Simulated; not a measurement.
A made-up structure of CHFSiTe, closed shell:

```xyz
5
angstrom
F -2.4075 1.4583 1.4846
C 0.5573 -0.4880 0.4424
Si 1.6250 0.7943 0.0169
Te -1.0537 0.8927 0.1550
H -1.4699 0.5320 -1.4329
```

It is relaxed with PBE-D4/def2-SVP and then PBE0-D4/def2-TZVP. Atoms count as bonded within 1.22 times the sum of their covalent radii (H–H: 0.88 Å). The end point is not checked to be a true minimum.

Does its bonding change? (Judge from chemistry; the calculation decides.)

The calculation gives: Yes. Formed: none; broken: Si3–Te4.

Where it ends: The first stage lowers the energy by 2.24 eV in 14 steps. It ends as CHFSiTe ([F][TeH][C][Si]):
```json
{"atom": "F1", "x (Å)": "-2.3152", "y (Å)": "0.8397", "z (Å)": "1.3130"}
{"atom": "C2", "x (Å)": "0.5116", "y (Å)": "0.4686", "z (Å)": "0.1993"}
{"atom": "Si3", "x (Å)": "2.1071", "y (Å)": "0.0335", "z (Å)": "0.3736"}
{"atom": "Te4", "x (Å)": "-1.1163", "y (Å)": "1.4385", "z (Å)": "-0.0797"}
{"atom": "H5", "x (Å)": "-1.9358", "y (Å)": "0.4088", "z (Å)": "-1.1401"}
```

Labels in which every atom is bracketed show which atoms are joined, not bond orders.

For scale, one of the runs: PBE0-D4/def2-TZVP relaxation, 155 basis functions, launched by `dft run in.yaml --threads 2 --pin off --events-out ev --progress --plain --max-ram 4352MiB`. The run took about 50 s on 2 CPU threads of an Arm Neoverse V1 (shared host).
